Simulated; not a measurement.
Two isomers of C2H6FGeN: A = `C=C[NH][GeH2][F]`, B = `C[N](C)[Ge][F]`.

Program: an electronic-structure code. Geometries: PBE0-D4/def2-TZVP. ΔE: electronic, gas phase. CBS: MP2 limit from def2 TZ/QZ plus the TZ coupled-cluster correction, frozen cores. Functionals use def2-TZVPP. B3LYP here is the variant with VWN-RPA as its local correlation; programs differ in this. For Ge outer-core shells are correlated without core-valence functions, which leaves a few kJ/mol of doubt a bond. Scalar relativity is left out up to krypton. One conformer a species, not always the lowest.

A:

```xyz
11

C     1.5552   -0.3451   -1.5079
C     0.8356    0.1464   -0.5016
N    -0.2005   -0.4925    0.1552
Ge   -1.3293    0.3021    1.3310
F    -2.6102    1.1200    0.4735
H     2.3604    0.2363   -1.9335
H     1.3635   -1.3269   -1.9269
H     1.0587    1.1373   -0.1133
H    -0.4433   -1.3990   -0.2148
H    -0.5686    1.3997    2.0758
H    -2.0214   -0.7781    2.1623
```

B:

Z-matrix (Å, degrees):
```
C
N 1 1.442
H 1 1.098 2 110.9
H 1 1.098 2 110.9 3 -119.3
H 1 1.089 2 110.1 3 120.3
C 2 1.442 1 114.1 3 59.5
Ge 2 1.821 1 126.7 3 -120.6
H 6 1.094 2 110.5 1 180.0
H 6 1.098 2 111.4 1 60.1
H 6 1.097 2 111.4 1 -60.1
F 7 1.773 2 96.6 1 -0.0
```

(1) Which isomer does CCSD(T)/CBS put lower? Give the gap. (Best estimate.)

(2) Give E(B) − E(A) in kcal/mol with PBE-D4, MP2/def2-TZVPP, PBE0-D4, HF/def2-TZVPP, CCSD(T)/def2-TZVPP, B3LYP, ωB97M-V. (Estimate.)

Largest T1 diagnostic: 0.015.

## Answers

(1) The program gave: B, by 14.5 kcal/mol.

(2) Computed: PBE-D4 -17.8, MP2/def2-TZVPP -11.9, PBE0-D4 -15.1, HF/def2-TZVPP -6.5, CCSD(T)/def2-TZVPP -11.7, B3LYP -15.9, ωB97M-V -15.7. None reverses the order clearly.

In def2-TZVPP, CCSD(T) changes the Hartree–Fock value by −5.2 kcal/mol (the triples alone add −0.5 kcal/mol) and MP2 changes it by −5.4 kcal/mol. From PBE to PBE0 (25 % exact exchange), in def2-TZVPP and without D4, E(B) − E(A) moves by +2.6 kcal/mol.

Wall-clock times of runs on species here (11 atoms): PBE-D4/def2-TZVPP single point (2 runs), 2 to 2.8 s each; PBE0-D4/def2-TZVPP single point (2 runs), 2.7 to 3.7 s each; B97M-V/def2-TZVPP single point, 5.5 s; PBE0-D4/def2-TZVP relaxation (2 runs), 20 to 32 s each; PBE0-D4/def2-TZVP vibrational analysis, 1.9 min; CCSD(T)/def2-TZVPP single point (2 runs), 88 s to 5.2 min each. They ran on 4 threads of Arm Neoverse V1 or Intel Xeon 6975P-C. The hosts were shared, and the program was a development build.
